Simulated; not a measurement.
The numbers below are computed, except where a source is named.
Mean orbital radii <r> (bohr) of neutral fermium, [Rn] 5f12 7s2, at several levels of relativity; Dirac values are averaged over j with weights 2j + 1. Spin-unpolarised spherical Kohn-Sham, PBE, point nucleus unless stated (finite: rms radius 5.8852 fm), a radial shooting solver on a logarithmic mesh with Libxc functionals. A level marked "c x" has the speed of light scaled by that factor and shares open shells by 2j + 1; other Dirac levels either fill j = l - 1/2 first or share by 2j + 1.

| shell | non-rel. | scalar-rel., finite nucleus | Dirac, 2j+1 shares, finite nucleus | Dirac, c x 1.25 | change of magnitude, last against first (%) |
|---|---|---|---|---|---|
| 4p | 0.3259 | 0.3047 | 0.3018 | 0.3110 | -4.56 |
| 4d | 0.3191 | 0.3149 | 0.3150 | 0.3163 | -0.88 |
| 4f | 0.3004 | 0.3046 | 0.3052 | 0.3031 | +0.92 |
| 5s | 0.6621 | 0.5669 | 0.5676 | 0.6045 | -8.70 |
| 5p | 0.6853 | 0.6433 | 0.6387 | 0.6563 | -4.24 |
| 5d | 0.7474 | 0.7432 | 0.7448 | 0.7450 | -0.32 |
| 6s | 1.523 | 1.253 | 1.256 | 1.361 | -10.63 |
| 6p | 1.730 | 1.610 | 1.599 | 1.650 | -4.61 |
| 5f | 1.024 | 1.124 | 1.132 | 1.083 | +5.71 |
| 7s | 4.623 | 3.858 | 3.855 | 4.191 | -9.33 |
| 6d (empty) | 3.197 | 4.287 | 4.261 | 3.731 | +16.73 |
| 7p (empty) | 6.099 | 6.396 | - | 6.192 | +1.54 |

Cost: 4 timed runs behind this took 0.3 to 0.38 s of wall time each, on one thread of Intel Xeon Platinum 8259CL. The hosts were shared, so the times are rough.
